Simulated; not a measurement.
cis-FeMe2(PF3)4 (C₂H₆F₁₂FeP₄). Charge 0, multiplicity 1. Geometry PBE-D4/def2-SVP; atoms count from 1.

```xyz
25

C     1.923    0.624   -0.231
C     0.154   -1.747   -1.008
F    -3.249    0.606   -0.127
F    -2.639   -0.529    1.922
F    -2.748   -1.759   -0.156
F     0.810    2.129    2.342
F    -1.532    2.388    1.804
F     0.163    3.251    0.313
F    -1.621    0.250   -2.730
F     0.779    0.373   -2.972
F    -0.444    2.307   -2.236
F     1.109   -0.569    2.992
F     2.040   -1.955    1.262
F    -0.187   -2.400    2.083
Fe   -0.110    0.074    0.073
P    -2.112   -0.396    0.409
P    -0.175    1.889    1.095
P    -0.340    0.742   -1.885
P     0.684   -1.152    1.556
H     2.481    0.742    0.719
H     2.029    1.585   -0.772
H     2.403   -0.173   -0.827
H    -0.091   -2.635   -0.393
H     1.199   -1.827   -1.357
H    -0.526   -1.817   -1.879
```

Single mean-field runs in def2-TZVP are fitted with def2-universal-jkfit.

(1) Estimate the Mulliken populations from the PBE0/def2-TZVP orbitals of the program.

(2) And the Mayer bond orders between heavy atoms (over 0.3)?

Answers

(1) 
```
atom  charge (e)  d electrons
  C1       -0.49            –
  C2       -0.49            –
  F3       -0.23            –
  F4       -0.23            –
  F5       -0.22            –
  F6       -0.22            –
  F7       -0.23            –
  F8       -0.22            –
  F9       -0.23            –
 F10       -0.22            –
 F11       -0.22            –
 F12       -0.22            –
 F13       -0.22            –
 F14       -0.23            –
Fe15       -1.06         7.47
 P16        0.98            –
 P17        0.98            –
 P18        0.92            –
 P19        0.92            –
 H20        0.16            –
 H21        0.16            –
 H22        0.16            –
 H23        0.16            –
 H24        0.16            –
 H25        0.16            –
```
Mulliken values depend strongly on the basis.

(2) C1–Fe15 0.75 (2.13 Å); C2–Fe15 0.73 (2.13 Å); Fe15–P16 1.13 (2.08 Å); Fe15–P17 1.14 (2.08 Å); Fe15–P18 1.04 (2.08 Å); Fe15–P19 1.04 (2.08 Å); F3–P16 1.10 (1.61 Å); F4–P16 1.10 (1.61 Å); F5–P16 1.10 (1.61 Å); F6–P17 1.11 (1.61 Å); F7–P17 1.10 (1.61 Å); F8–P17 1.11 (1.61 Å); F9–P18 1.09 (1.61 Å); F10–P18 1.11 (1.60 Å); F11–P18 1.11 (1.61 Å); F12–P19 1.11 (1.61 Å); F13–P19 1.11 (1.60 Å); F14–P19 1.09 (1.61 Å).
